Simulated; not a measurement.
`C[SiH2]BO` + `OCO` → `C[SiH2]OCO` + `BO`  (cleavage of the Si–B bond)

Program: an electronic-structure code. Geometries: PBE0-D4/def2-TZVP. ΔE: electronic, gas phase. CCSD(T)/CBS adds triple-zeta CCSD(T) − MP2 to the extrapolated MP2 energy (def2 sets, frozen cores). This one scheme is used for every species. DFT in def2-TZVPP. B3LYP here is the variant with VWN-RPA as its local correlation; programs differ in this. One conformer a species, not always the lowest.

`C[SiH2]BO`:

Cartesian coordinates in Å:
```
C -1.164 -0.692 1.022
Si -0.514 0.762 0.029
B 1.224 0.379 -0.941
O 1.789 -0.843 -0.805
H -1.349 -1.549 0.370
H -0.434 -0.998 1.775
H -2.096 -0.441 1.531
H -1.535 1.190 -0.977
H -0.305 1.939 0.926
H 1.773 1.200 -1.634
H 2.611 -0.945 -1.295
```

`OCO`:

Cartesian coordinates in Å:
```
O -0.604 -0.959 0.449
C 0.238 0.146 0.301
O 0.185 0.702 -0.979
H -1.508 -0.663 0.304
H 1.240 -0.220 0.548
H -0.032 0.961 0.981
H 0.481 0.034 -1.604
```

`C[SiH2]OCO`:

```xyz
13

C    -1.641   -0.112    1.596
Si   -0.082    0.396    0.727
O     0.011   -0.508   -0.661
C     0.808   -0.142   -1.747
O     2.156   -0.022   -1.412
H    -1.746    0.432    2.539
H    -1.625   -1.181    1.823
H    -2.519    0.094    0.980
H     1.096    0.152    1.603
H    -0.104    1.841    0.357
H     0.649   -0.902   -2.521
H     0.515    0.841   -2.132
H     2.482   -0.889   -1.153
```

`BO`:

```xyz
5

B    -0.093   -0.400   -0.091
O    -0.240    0.939   -0.127
H    -0.883   -1.047   -0.714
H     0.797   -0.902    0.543
H     0.419    1.411    0.389
```

(1) Is it downhill or uphill in electronic energy at CCSD(T)/CBS, and by how much? (An estimate is asked.)

(2) What do these levels give: B2PLYP, r2SCAN, B3LYP, MP2/def2-TZVPP, MP2/CBS(def2), CCSD/CBS(def2)? (Estimate.)

Largest T1 diagnostic among the species: 0.014.

Answers

(1) The program gave: Downhill: ΔE = -27.8 kcal/mol.

(2) Computed: B2PLYP -28.6, r2SCAN -26.9, B3LYP -27.3, MP2/def2-TZVPP -29.7, MP2/CBS(def2) -29.8, CCSD/CBS(def2) -28.2 kcal/mol.

From PBE to PBE0 (25 % exact exchange), in def2-TZVPP and without D4, ΔE moves by −1.7 kcal/mol. In def2-TZVPP, CCSD(T) changes the Hartree–Fock value by +4.4 kcal/mol (the triples alone add +0.4 kcal/mol) and MP2 changes it by +2.4 kcal/mol.

Wall times of runs on species here (5 to 13 atoms): PBE0-D4/def2-TZVPP single point (4 runs), 0.65 to 3.7 s each on 2 to 4 threads; PBE0-D4/def2-TZVP relaxation (4 runs), 3.9 to 31 s each on 2 to 4 threads; PBE0-D4/def2-TZVP vibrational analysis (2 runs), 13 s to 2.9 min each on 2 threads; CCSD(T)/def2-TZVPP single point (4 runs), 2.5 s to 7.1 min each on 2 to 4 threads. They ran on various AMD EPYC and Arm Neoverse processors (where recorded). Some hosts were shared, so the times are rough. The program was a development build.
